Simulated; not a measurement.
A set of 12 reactions (hydrogenolysis), with CCSD(T)/CBS values in kJ/mol:

```tsv
reaction	ΔE
`F[SiH](Cl)S[SiH2]Cl` + H₂ → `F[SiH2]Cl` + `S[SiH2]Cl`	47.1
`C=C(F)[SiH2]Cl` + H₂ → `C=CF` + `[SiH3]Cl`	-22.3
`CO[SiH2]CF` + H₂ → `CO[SiH3]` + `CF`	-34.6
`[CH3][Al]([CH3])[S]B(O)O` + H₂ → `[CH3][AlH][CH3]` + `OB(O)S`	107.3
`B[SiH2]COC` + H₂ → `B[SiH2]C` + CH₃OH	-114.8
`BOC#CS` + H₂ → `C#CS` + `BO`	-137.2
`C[Si@@H](Cl)S[Si@@H](F)Cl` + H₂ → `F[SiH2]Cl` + `C[SiH](S)Cl`	53.2
`[OH][Ga]([SH])[SiH2]F` + H₂ → `[OH][GaH][SH]` + `F[SiH3]`	-11.2
`C=[C]([AlH2])[GeH3]` + H₂ → `C=[CH][GeH3]` + `[AlH3]`	-0.9
`FC(F)CC(F)(F)C(F)(F)F` + H₂ → `FC(F)CC(F)F` + `FC(F)F`	-68.6
`O=C[SiH](F)[SiH3]` + H₂ → `F[SiH2][SiH3]` + `C=O`	-34.3
`FB(F)C1CC1` + H₂ → `C1CC1` + `FBF`	7.1
```

Calculated with an electronic-structure code (gas phase, PBE0-D4/def2-TZVP geometries, no zero-point term in ΔE). CBS: MP2 limit from def2 TZ/QZ plus the TZ coupled-cluster correction, frozen cores. This one scheme is used for every species. DFT in def2-TZVPP. B3LYP here is the variant with VWN-RPA as its local correlation; programs differ in this. For Ga, Ge outer-core shells are correlated without core-valence functions, which leaves a few kJ/mol of doubt a bond. Scalar relativity is left out up to krypton. One conformer a species, not always the lowest.

Give the mean, mean absolute and largest difference (level minus CCSD(T)/CBS, kJ/mol) for: r2SCAN-D4, PBE0-D4, B3LYP-D4, ωB97X-V, ωB97M-V, PBE, B3LYP, MP2/def2-TZVPP, SCS-MP2/def2-TZVPP, CCSD(T)/def2-TZVPP, HF/def2-QZVPP, MP2/def2-QZVPP, SCS-MP2/def2-QZVPP, MP2/CBS(def2). (Estimate.)

The calculation gave: 
| level | mean | mean absolute | largest |
| --- | --- | --- | --- |
| r2SCAN-D4 | 6.1 | 6.1 | 14.7 |
| PBE0-D4 | 2.1 | 3.1 | 14.8 |
| B3LYP-D4 | 1.4 | 3.7 | 14.7 |
| ωB97X-V | -1.0 | 4.4 | 9.7 |
| ωB97M-V | 0.5 | 2.6 | 6.7 |
| PBE | -0.2 | 6.2 | 18.5 |
| B3LYP | -11.0 | 12.5 | -22.2 |
| MP2/def2-TZVPP | 2.0 | 2.8 | 6.5 |
| SCS-MP2/def2-TZVPP | -4.6 | 4.8 | -9.2 |
| CCSD(T)/def2-TZVPP | -2.6 | 3.0 | -6.3 |
| HF/def2-QZVPP | -27.3 | 27.3 | -38.3 |
| MP2/def2-QZVPP | 3.3 | 3.8 | 8.7 |
| SCS-MP2/def2-QZVPP | -3.3 | 3.3 | -7.9 |
| MP2/CBS(def2) | 4.6 | 4.9 | 11.3 |

The largest T1 diagnostic in the set is 0.015, for `C=O` (customary mark 0.02).

CCSD(T)/CBS is a level of theory with its own doubt, and the functionals carry their triple-zeta basis error, so these figures describe this set and don't rank the functionals.

Wall-clock times of runs on species here (2 to 15 atoms): PBE0-D4/def2-TZVPP single point (36 runs), 0.05 to 4.9 s each on 2 to 4 threads, plus one NVIDIA H100 GPU for 4 of the runs; B97M-V/def2-TZVPP single point (28 runs), 0.15 to 12 s each on 2 to 4 threads, plus one NVIDIA H100 GPU for one of the runs; MP2/def2-QZVPP single point (24 runs), 4 to 47 s each on 2 to 4 threads, plus one NVIDIA H100 GPU for 4 of the runs; PBE0-D4/def2-TZVP vibrational analysis (28 runs), 0.15 s to 2.6 min each on 2 to 4 threads, plus one NVIDIA H100 GPU for one of the runs. They ran on various AMD EPYC, Arm Neoverse and Intel Xeon processors (where recorded). Some hosts and some GPUs were shared, so the times are rough. The program was a development build.
